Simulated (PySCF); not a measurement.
Geometry (Å), X unknown:
```tsv
atom	x	y	z
C1	-2.52	0.14	0.13
X2	-0.69	0.81	-0.10
O3	-0.48	1.75	1.18
C4	0.15	-0.92	0.45
O5	1.48	-0.99	0.13
Si6	2.54	0.24	0.19
H7	-3.18	0.99	0.05
H8	-2.76	-0.60	-0.63
H9	-2.60	-0.29	1.13
H10	-0.01	-0.95	1.53
H11	-0.39	-1.74	-0.04
H12	2.68	0.77	1.55
H13	2.10	1.30	-0.73
H14	3.68	-0.52	-0.28
```

Total charge 0, multiplicity 1, GFN2-xTB geometry.

GIAO shieldings of the other atoms, PBE0, x2c-TZVPall-2c with free s on X and pcSseg-1 elsewhere, two-component X2C with screened spin–orbit coupling, gas phase (PySCF).

```tsv
atoms	spin-free (ppm)	with spin–orbit (ppm)
O3	232.2	240.1
O5	317.8	319.1
C1	151.3	155.4
C4	87.6	92.3
H7/H8/H9	29.74	29.62
H10	27.00	26.86
H11	26.44	26.26
H12/H13/H14	26.53	26.49
```

The difference holds spin–orbit coupling.

What is X, and roughly what is its own shielding with spin–orbit coupling?

## Answers

X is selenium (Se); σ = 1182 ppm at X2. The compound is SMILES C[Se@@](=O)CO[SiH3], C$_{2}$H$_{8}$O$_{2}$SeSi.

Cost: of two timed runs behind this (inputs of 14 atoms), the shorter took 94 s of wall time and the longer 4.6 min, on one thread of Arm Neoverse N1. The hosts were shared, so the times are rough.
